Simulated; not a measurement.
Results of a calculation; reference values are marked as such.
Species: neutral uranium. Configuration: [Rn] 5f3 6d1 7s2 (the NIST ground configuration).

Code: a radial shooting solver on a logarithmic mesh with Libxc functionals. Model: scalar-relativistic Kohn-Sham, PBEsol, spin-polarised, spherical densities, finite nucleus; open shells are filled with parallel spins first (spin-orbit coupling, left out, can overturn this in heavy ions); Fermi nuclear charge, rms radius 5.8571 fm.

Energy parts (hartree):
part                       energy
total                 -27954.6384
kinetic                32825.2763
electron-nucleus      -70725.5973
Hartree                10410.6001
exchange-correlation    -464.9176

Orbitals (lengths in bohr, moments of r in powers of bohr; r(max) is where P^2 peaks; r(90%) holds 90 % of the orbital's charge):
\begin{tabular}{lrrrr}
orbital & occ. & eigenvalue (hartree) & r(90%) & r(max) \\ \hline
1s down & 1 & -4258.592 & 0.0253 & 0.008134 \\
1s up & 1 & -4258.592 & 0.0253 & 0.008134 \\
2s up & 1 & -796.3721 & 0.0896 & 0.04833 \\
2s down & 1 & -796.3714 & 0.0896 & 0.04833 \\
2p up & 3 & -662.2488 & 0.0874 & 0.04127 \\
2p down & 3 & -662.2482 & 0.0874 & 0.04127 \\
3s up & 1 & -201.0801 & 0.217 & 0.1368 \\
3s down & 1 & -201.0708 & 0.217 & 0.1368 \\
3p up & 3 & -163.8228 & 0.228 & 0.1395 \\
3p down & 3 & -163.8131 & 0.228 & 0.1395 \\
3d up & 5 & -131.3508 & 0.214 & 0.1140 \\
3d down & 5 & -131.3431 & 0.214 & 0.1140 \\
4s up & 1 & -51.21936 & 0.458 & 0.3046 \\
4s down & 1 & -51.21262 & 0.458 & 0.3046 \\
4p up & 3 & -39.03921 & 0.498 & 0.3254 \\
4p down & 3 & -39.03335 & 0.498 & 0.3255 \\
4d up & 5 & -26.73863 & 0.530 & 0.3285 \\
4d down & 5 & -26.73222 & 0.530 & 0.3286 \\
4f up & 7 & -13.69839 & 0.550 & 0.2854 \\
4f down & 7 & -13.68877 & 0.550 & 0.2854 \\
5s up & 1 & -11.39012 & 0.942 & 0.6334 \\
5s down & 1 & -11.35746 & 0.941 & 0.6330 \\
5p up & 3 & -7.62563 & 1.07 & 0.7039 \\
5p down & 3 & -7.58242 & 1.07 & 0.7032 \\
5d up & 5 & -3.65503 & 1.29 & 0.7972 \\
5d down & 5 & -3.59988 & 1.28 & 0.7957 \\
6s up & 1 & -1.78171 & 2.09 & 1.349 \\
6s down & 1 & -1.71565 & 2.09 & 1.349 \\
6p up & 3 & -0.87681 & 2.62 & 1.611 \\
6p down & 3 & -0.81839 & 2.64 & 1.615 \\
7s up & 1 & -0.16555 & 5.81 & 3.438 \\
5f up & 3 & -0.14706 & 2.44 & 1.063 \\
7s down & 1 & -0.14180 & 6.10 & 3.553 \\
6d up & 1 & -0.09974 & 5.01 & 2.389 \\
5f down & 0 & -0.08459 & 2.53 & 1.061 \\
6d down & 0 & -0.06525 & 5.58 & 2.458 \\
7p up & 0 & -0.04533 & 8.85 & 4.842 \\
7p down & 0 & -0.03514 & 9.57 & 5.089 \\
\end{tabular}

The highest occupied level is 6d up at -2.714 eV. Spin moment in Bohr magnetons: 4.

Run on one thread of a shared host, so times are rough (Arm Neoverse V2): 0.35 s of CPU time, 0.35 s wall, 15 iterations on 2440 mesh points.
